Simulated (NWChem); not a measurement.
|  | SMILES | formula | geometry optimised at |
|---|---|---|---|
| A | C[S][AlH2] | CH5AlS | PBE0/def2-SVP |
| B | [OH][Pb][Cl] | PbHOCl, singlet | PBE-D3(BJ)/def2-SVP |
| C | [NH2][Ge][Cl] | GeNH2Cl, singlet | PBE-D3(BJ)/def2-SVP |
| D | BC(F)(F)F | CH2BF3 | PBE0/def2-SVP |

Task: Rank by dipole moment, lowest first, as NWChem gives it at Hartree-Fock/def2-SVP; def2 core potentials past Kr. Flexible species stand in one conformer each, which need not be the lowest.

Result: A (1.60 D), D (2.22 D), C (3.04 D), B (6.15 D)
